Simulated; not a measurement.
C2H3BrSi (`BrC1=C[SiH2]1`). The species carries charge 0 and has multiplicity 1.

```xyz
7

Br    2.408   -1.302   -0.162
C     0.755   -0.454   -0.021
C    -0.380   -0.698    0.618
Si   -0.458    0.838   -0.357
H    -0.772   -1.457    1.281
H    -1.185    0.902   -1.646
H    -0.369    2.170    0.287
```

**Question.** List the harmonic frequencies (cm⁻¹, unscaled) at PBE0-D4/def2-TZVP. (An estimate is asked.)

**Answer.** Computed: 235, 268, 383, 555, 654, 668, 753, 840, 923, 981, 1052, 1603, 2238, 2248, 3228.

**Question.** Is this a minimum?

**Answer.** Yes, all 15 modes are real.

**Question.** Give the ideal-gas thermochemistry at 298.15 K and 1 bar (rigid rotor, harmonic oscillator; point group Cs, symmetry number 1).

**Answer.** Zero-point energy 99.5 kJ/mol; H(298) − E = 114.7 kJ/mol; entropy 308.5 J/(mol·K), of which translation 170.0, rotation 111.4, vibration 27.0; G(298) − E = 22.7 kJ/mol.

Wall times of runs on this molecule (7 atoms): PBE0-D4/def2-TZVP relaxation, 32 s; PBE0-D4/def2-TZVP vibrational analysis, 1.9 min. They ran on 2 threads of Arm Neoverse V2. The hosts were shared, so the times are rough. The program was a development build.
